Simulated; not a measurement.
Species: Kr21+. Configuration: [Ne] 3s2 3p3. Method: scalar-relativistic Kohn-Sham, B86b exchange with PBE correlation, spin-polarised, spherical densities, finite nucleus; open shells are filled with parallel spins first; Fermi nuclear charge, rms radius 4.1884 fm; computed with a radial shooting solver on a logarithmic mesh with Libxc functionals.

Normalised radial functions P(r) = r R(r), r in bohr:

r,2p down,3s down
0.00303,0.0138,0.1932
0.003761,0.0204,0.2315
0.004705,0.0307,0.2771
0.005886,0.0462,0.3284
0.007306,0.0682,0.3825
0.00914,0.1018,0.4409
0.01143,0.1508,0.4977
0.01419,0.2186,0.5447
0.01775,0.3178,0.5761
0.02221,0.4553,0.5767
0.02757,0.6332,0.5331
0.03449,0.8716,0.4258
0.04315,1.1664,0.2417
0.05355,1.4946,-0.0109
0.067,1.8529,-0.3322
0.08382,2.1793,-0.6635
0.104,2.3973,-0.9103
0.1301,2.4482,-0.9802
0.1615,2.2792,-0.7726
0.2021,1.8834,-0.2409
0.2528,1.3451,0.5133
0.3138,0.8207,1.2241
0.3925,0.3960,1.6576
0.4911,0.1456,1.6098
0.6095,0.0403,1.1858
0.7625,0.0070,0.6377
0.954,0.0007,0.2401
1.184,0.0000,0.0624
1.481,0.0000,0.0092

2p down: eigenvalue -2527.1 eV, 0 radial nodes, <r> = 0.158 bohr, 90 % of the charge inside 0.257 bohr. 3s down: eigenvalue -973.03 eV, 2 radial nodes at r = 0.0531, 0.218 bohr, <r> = 0.460 bohr, 90 % of the charge inside 0.668 bohr.

Timing: the calculation behind this needed 0.13 s of wall time on one thread (processor not recorded).
